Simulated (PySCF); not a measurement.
**Static response to an electric field**

Species: C₅H₈OS₂.
Cartesian coordinates in Å at the GFN2-xTB level; atoms count from 1:
```xyz
16
C5H8OS2 angstrom
C     -2.0310   -0.2818   -0.7696
C     -2.4335    0.9592   -0.0016
S     -1.0419    2.1382    0.2051
S      0.1782    1.1239    1.4880
C      1.2865    0.3283    0.4026
C      2.2248   -0.5338    0.8101
C      3.1357   -1.1708   -0.1242
O      3.9922   -1.9652    0.1761
H     -1.2795   -0.8502   -0.2234
H     -1.6291   -0.0151   -1.7448
H     -2.9001   -0.9191   -0.9161
H     -3.1829    1.5374   -0.5402
H     -2.8074    0.7192    0.9929
H      1.1665    0.5952   -0.6383
H      2.3332   -0.7895    1.8541
H      2.9807   -0.8670   -1.1798
```

Level: CAM-B3LYP/def2-SVPD (PySCF), static field, nuclei fixed, core orbitals frozen in the response. The polarisability tensor in these axes (au):

```
x   144.00 -37.19   5.23
y   -37.19 108.67   2.57
z     5.23   2.57  90.45
```

**Question.** What are the eigenvalues, a third of the trace, and Δα (Δα² = ½Σ(αi − αj)² over the three pairs)?

**Answer.** Principal values 82.15, 93.33 and 167.63 au; mean 114.37 au = 16.95 Å³ = 18.86 × 10⁻⁴⁰ C²·m²/J; Δα = 80.47 au (70 % of the mean).

**Question.** What is the dipole moment, and where does it point?

**Answer.** (-4.47, 1.41, -1.10) D, 4.81 D in size, pointing from the negative to the positive side. Measured along this direction, the outermost atoms are O8 at the negative end and H12 at the positive end.

**Question.** Traceless (Buckingham) quadrupole moment about the centre of nuclear charge: eigenvalues?

**Answer.** -22.43, 10.58, 11.85 D·Å. The values depend on the origin, since the dipole doesn't vanish. The electronic extent ⟨r²⟩ about the same centre is 2017 bohr², a root-mean-square distance of 2.69 Å for the 78 electrons.

**Question.** Find the Langevin capture rate constant for H3+ (3.023 u) meeting this molecule (148.002 u), k = 2.342 × 10⁻⁹ cm³/s × √(α in Å³ / reduced mass in u).

**Answer.** The reduced mass is 2.96 u, so k = 5.60 × 10⁻⁹ cm³/s. The formula leaves out the permanent dipole, which adds to the capture rate.

**Question.** Refractivity n − 1 of an ideal gas of it at 273.15 K and 1 atm, from the electronic α?

**Answer.** N = p/kT = 2.6868 × 10¹⁹ cm⁻³, so n − 1 = 2π × N × 16.95 × 10⁻²⁴ cm³ = 2861 × 10⁻⁶ at long wavelengths, for an ideal gas.

**Question.** Molar refractivity from α?

**Answer.** Lorentz–Lorenz: R = (4π/3)N_A α = 2.5225 cm³/(mol·Å³) × 16.95 Å³ = 42.8 cm³/mol, in the limit of long wavelengths.

**Question.** Give the principal axes and the span of the nuclei along them.

**Answer.** Largest value along (0.85, -0.53, 0.04), where the nuclei span 7.96 Å; middle along (0.25, 0.46, 0.85), 3.75 Å; least along (0.47, 0.71, -0.52), 2.95 Å. The response follows the extents in order.

One conformer (not necessarily the lowest) at the GFN2-xTB geometry, without solvent, vibrations or thermal averaging.

Cost: the TDDFT CAM-B3LYP/def2-SVPD run behind this (16 atoms in its input) took 2 min of wall time on one thread of AMD EPYC, with a peak memory of 1.1 GiB. The host was shared with other jobs, which can slow a run.
